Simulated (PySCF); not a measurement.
Species: C2H9NSeSi.
Atom-mapped SMILES: `[CH3:1][N:2]([CH3:3])[SiH2:4][SeH:5]` (hydrogens: H6, H7, H8 on C1; H9, H10, H11 on C3; H12, H13 on Si4; H14 on Se5)

Structure used (PBE0-D3(BJ)/def2-SVP), in Å, numbered top down from 1:
```xyz
14
C2H9NSeSi angstrom
C     -1.5541   -0.5824    0.7659
N     -0.3822    0.1729    0.4022
C     -0.5795    1.5997    0.3407
Si     1.0675   -0.5674   -0.1718
Se     2.8867    0.4016    0.8386
H     -1.9543   -0.2470    1.7412
H     -2.3706   -0.4814    0.0236
H     -1.3152   -1.6526    0.8531
H     -1.2516    1.9010   -0.4872
H     -1.0229    1.9755    1.2812
H      0.3839    2.1150    0.2065
H      1.3409   -0.4253   -1.6387
H      0.9478   -2.0111    0.1798
H      3.5593    0.6643   -0.4413
```

The calculation used PBE0-D3(BJ)/def2-SVP geometry optimisation, gas phase (PySCF).

Take the most abundant isotopes and a rigid rotor. The values belong to one conformer with, in the numbering `[CH3:1][N:2]([CH3:3])[SiH2:4][SeH:5]`, C1–N2–Si4–Se5 -136°, N2–Si4–Se5–H -128°.

(1) Give the principal moments of inertia and the rotational constants in MHz.

(2) Classify the top.

(3) What does the inertial defect say?

(4) Which lines would a microwave search look for?

Results:

(1) Ia = 96.21, Ib = 458.15, Ic = 504.32 u·Å²; 505379 MHz·u·Å²/I gives A = 5253, B = 1103, C = 1002 MHz.

(2) A near-prolate asymmetric top; Ray's κ = -0.952.

(3) Not planar: Δ = Ic − Ia − Ib = -50.04 u·Å². For a rigid frame Δ = −2 Σ m c², so Σ m c² = 25.02 u·Å² lies off the ab plane: 10.93 from hydrogen and 14.09 from heavier atoms. The atom farthest from that plane is 1.91 Å away.

(4) The dipole components are |μa| = 1.48 D, |μb| = 0.12 D, |μc| = 0.60 D. The squared components, which scale the intensities, stand as 1.00 : 0.01 : 0.16 (a : b : c). Some of the stronger lines:

```json
{"type": "a", "branch": "R", "J(Ka,Kc)": "1(0,1) ← 0(0,0)", "MHz": "2105", "lower level (cm⁻¹)": "0.000"}
{"type": "c", "branch": "Q", "J(Ka,Kc)": "1(1,1) ← 1(0,1)", "MHz": "4150", "lower level (cm⁻¹)": "0.070"}
{"type": "a", "branch": "R", "J(Ka,Kc)": "2(1,1) ← 1(1,0)", "MHz": "4311", "lower level (cm⁻¹)": "0.212"}
{"type": "a", "branch": "R", "J(Ka,Kc)": "3(2,1) ← 2(2,0)", "MHz": "6323", "lower level (cm⁻¹)": "0.771"}
{"type": "a", "branch": "R", "J(Ka,Kc)": "4(3,1) ← 3(3,0)", "MHz": "8424", "lower level (cm⁻¹)": "1.682"}
{"type": "a", "branch": "R", "J(Ka,Kc)": "5(4,2) ← 4(4,1)", "MHz": "10530", "lower level (cm⁻¹)": "2.944"}
{"type": "c", "branch": "Q", "J(Ka,Kc)": "3(2,2) ← 3(1,2)", "MHz": "12299", "lower level (cm⁻¹)": "0.572"}
{"type": "c", "branch": "R", "J(Ka,Kc)": "2(2,1) ← 1(1,1)", "MHz": "16861", "lower level (cm⁻¹)": "0.209"}
{"type": "c", "branch": "R", "J(Ka,Kc)": "3(2,2) ← 2(1,2)", "MHz": "19068", "lower level (cm⁻¹)": "0.346"}
{"type": "c", "branch": "Q", "J(Ka,Kc)": "5(3,3) ← 5(2,3)", "MHz": "20954", "lower level (cm⁻¹)": "1.616"}
{"type": "c", "branch": "Q", "J(Ka,Kc)": "3(3,1) ← 3(2,1)", "MHz": "20993", "lower level (cm⁻¹)": "0.982"}
{"type": "c", "branch": "R", "J(Ka,Kc)": "5(2,4) ← 4(1,4)", "MHz": "23631", "lower level (cm⁻¹)": "0.825"}
{"type": "c", "branch": "R", "J(Ka,Kc)": "3(3,0) ← 2(2,0)", "MHz": "27316", "lower level (cm⁻¹)": "0.771"}
{"type": "c", "branch": "R", "J(Ka,Kc)": "3(3,1) ← 2(2,1)", "MHz": "27318", "lower level (cm⁻¹)": "0.771"}
{"type": "c", "branch": "Q", "J(Ka,Kc)": "5(4,2) ← 5(3,2)", "MHz": "29396", "lower level (cm⁻¹)": "2.315"}
{"type": "c", "branch": "R", "J(Ka,Kc)": "4(3,2) ← 3(2,2)", "MHz": "29426", "lower level (cm⁻¹)": "0.982"}
{"type": "c", "branch": "Q", "J(Ka,Kc)": "5(5,1) ← 5(4,1)", "MHz": "37798", "lower level (cm⁻¹)": "3.295"}
{"type": "c", "branch": "R", "J(Ka,Kc)": "5(5,1) ← 4(4,1)", "MHz": "48328", "lower level (cm⁻¹)": "2.944"}
```

No PBE0-D3(BJ)/def2-SVP frequencies stand behind this structure, so it isn't proved a minimum. Zero-point vibration and centrifugal distortion are left out. A rigid rotor knows nothing of internal rotation, which can split or shift real lines. Quadrupole hyperfine structure (14N) is left out.

Time: 2.7 min of wall time; peak memory 0.59 GiB. Hardware: one thread of an Arm Neoverse V1, shared host. That covers the optimisation of the geometry.
